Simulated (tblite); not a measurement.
What does the GFN2-xTB structure of `CC(=O)[C@@H]1C[C@]1(C)[SiH3]` look like in three dimensions?

```xyz
20
C6H12OSi angstrom
C      2.619   -1.087   -0.802
C      1.273   -0.860   -0.169
O      0.719   -1.717    0.495
C      0.643    0.437   -0.401
C      0.119    1.180    0.816
C     -0.844    0.517   -0.098
C     -1.659    1.393   -1.016
Si    -1.671   -1.081    0.524
H      2.505   -1.094   -1.885
H      3.297   -0.277   -0.540
H      3.034   -2.038   -0.479
H      1.062    1.042   -1.196
H      0.316    0.733    1.779
H      0.218    2.257    0.801
H     -2.564    1.721   -0.509
H     -1.101    2.276   -1.328
H     -1.955    0.839   -1.905
H     -1.540   -2.174   -0.433
H     -1.374   -1.352    1.923
H     -3.102   -0.704    0.479
```

Orientation and origin are arbitrary. Atoms count from 1 in this order. Si8 and O3 aren't drawn bonded (4 bonds apart) but lie 2.47 Å from each other; Cordero's covalent radii sum to 1.77 Å. The 3-membered ring C4–C5–C6 has internal angles of 58.5° to 60.8°. Of the pairs four or more bonds apart, those above aside, O3···H18 is among the closest relative to their van der Waals radii: 2.49 Å, 91 % of the sum of Bondi's values. The 6 C–C bonds span 1.460 Å (C2–C4, drawn single) to 1.519 Å (C4–C6, drawn single), a spread of 0.059 Å.

Bonds between heavy atoms (Å): C1–C2 1.505, C2=O3 1.217, C2–C4 1.460, C4–C5 1.519, C5–C6 1.484, C6–C7 1.508, C6–Si8 1.904, C4–C6 1.519.

Structure optimised with GFN2-xTB, isolated species.

Point group: C1 (no symmetry element, even within 0.4 Å). Its GFN2-xTB frequencies are all real (lowest 78 cm⁻¹). The numbers are those of one conformer (C1–C2–C4–C5 -130°).

These are computed values.

Wall time of the runs with 20 atoms in the input: GFN2-xTB harmonic vibrations run, 1.2 s; GFN2-xTB geometry optimisation, 1.4 s. They ran on one thread of Arm Neoverse N1. This isn't a like-for-like benchmark. The hosts were shared, so the times are rough.
